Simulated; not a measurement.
Someone proposes this structure and relaxes it. C3H8N (intended: SMILES [CH2]N(C)C), flat 2D drawing taken as the geometry.

```xyz
12

C      0.0005     1.5397     0.0000
N      0.0005     0.1195     0.0000
C     -1.2294    -0.5905     0.0000
C      1.2304    -0.5905     0.0000
H      0.9270     2.0746     0.0000
H     -0.9247     2.0739     0.0000
H     -2.1821    -1.1406     0.0000
H     -0.6858    -1.5321     0.0000
H     -1.7748     0.3542     0.0000
H      2.1732    -1.1349     0.0000
H      0.6844    -1.5363     0.0000
H      1.7810     0.3631     0.0000
```
Charge 0, spin multiplicity 2.

Task: Does this structure survive relaxation with PBE0-D3(BJ)/def2-TZVP, unrestricted, and what comes out?

Result: After 25 energy evaluations the energy has fallen by 790.2 kJ/mol and it ends as a complex of C3H6N + H2 (closest contact H7···H8 2.8 Å). Against the intended bonding: No longer counted as bonds: C3–H8 (1.09 → 3.81 Å), C4–H11 (1.09 → 3.88 Å). Newly counted as bonds: H8–H11 (1.37 → 0.75 Å). The end point (Cs): first-order saddle, 94i cm⁻¹ (smaller imaginary values count as noise). The lowest imaginary mode moves mainly H8, H11. The symmetry of the start probably held the run here.
Followed downhill from there, the structure relaxes by a further 5.76 kJ/mol and now the bonds are those of the previous point (now against before: another conformation or arrangement). The end point (C1): minimum of the loosely bound pieces.

Final geometry:
```xyz
12

C      0.0243     1.3708    -0.6910
N     -0.0368     0.3870     0.2645
C     -1.1861    -0.1624     0.6695
C      1.1907    -0.0054     0.7286
H      0.9919     1.7298    -0.9918
H     -0.8966     1.7262    -1.1232
H     -1.1555    -0.8859     1.4655
H     -0.3537    -1.9170    -1.0215
H     -2.1072     0.2221     0.2675
H      1.2362    -0.7907     1.4650
H      0.2293    -2.1670    -1.4246
H      2.0636     0.4926     0.3472
```

Another start of this set ends 288.0 kJ/mol lower at this level (the intended structure, SMILES [CH2]N(C)C; Cs). Which piece holds the spin is not read from the run. At the first point: <S²> is 0.92 against 0.75 for a pure state. At the end point: <S²> is 0.91 against 0.75 for a pure state. At the end point: Distances between the pieces and their soft modes are only loosely converged. Bonds are judged by distance (1.2 times the sum of covalent radii, 1.32 for bridging hydrogen, 1.5 where pieces are held stiffly; atoms across a flat four-ring of two O, N, S or halogen bridges, and doubly bridged s-block atoms, are not joined).
